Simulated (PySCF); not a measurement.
Magnetic susceptibility: Me2Al(BH4)

Geometry:
```
atom   x (Å)   y (Å)   z (Å)
 Al1  -0.157  -0.003   0.007
  C2  -0.479   1.946   0.194
  C3  -1.606  -1.361  -0.038
  H4   1.155  -0.457  -1.116
  B5   2.003  -0.547  -0.151
  H6   1.261  -0.609   0.901
  H7   0.009   2.535  -0.590
  H8  -1.546   2.196   0.155
  H9  -0.103   2.346   1.144
 H10  -2.256  -1.270  -0.916
 H11  -1.204  -2.382  -0.058
 H12  -2.273  -1.308   0.831
 H13   2.594  -1.558  -0.257
 H14   2.602   0.472  -0.104
```

Method: GIAO OLYP/def2-SVP magnetisability, rotational g tensor and spin-rotation constants, non-relativistic, gas phase (PySCF). Geometry: GFN2-xTB.

Q: What are the magnetisability and the molar susceptibility?

A: Isotropic -1021 × 10⁻³⁰ J/T², or -61.5 × 10⁻⁶ cm³/mol; principal values -1057, -1019, -986 × 10⁻³⁰ J/T², anisotropy 61 × 10⁻³⁰ J/T² (root of half the summed squared differences of the principal values). The susceptibility is in cgs units.

Q: Split it along the inertial axes a, b, c into diamagnetic and paramagnetic parts about the centre of mass, with the quadrupole moment.

A: 
```tsv
axis	χ (10⁻⁶ cm³/mol)	diamagnetic (10⁻⁶ cm³/mol)	paramagnetic (10⁻⁶ cm³/mol)	summed x² of all electrons (Å²)	quadrupole Θ (D Å)
a	-60.5	-353.6	293.1	77.5	-4.45
b	-60.2	-379.9	319.7	71.2	-1.67
c	-63.6	-630.9	567.3	12.1	+6.12
```
Anisotropies 2χaa − χbb − χcc = +2.8 and 2χbb − χaa − χcc = +3.7 × 10⁻⁶ cm³/mol. Θ is traceless in Buckingham's convention.

Q: And the rotational g tensor?

A: 
| axis | rotational constant (GHz) | g | nuclear part | electronic part |
| --- | --- | --- | --- | --- |
| a | 4.8304 | -0.0076 | 0.6574 | -0.6650 |
| b | 4.3788 | -0.0109 | 0.6468 | -0.6577 |
| c | 2.4094 | -0.0073 | 0.6348 | -0.6421 |

Asymmetric top; isotopes 27Al, 11B, 12C, 1H; no vibrational averaging.

Time and hardware: the PySCF run behind this (14 atoms in its input) took 11 s of wall time on one thread of Arm Neoverse V1, with a peak memory of 0.4 GiB. The host was shared, so the time is rough.
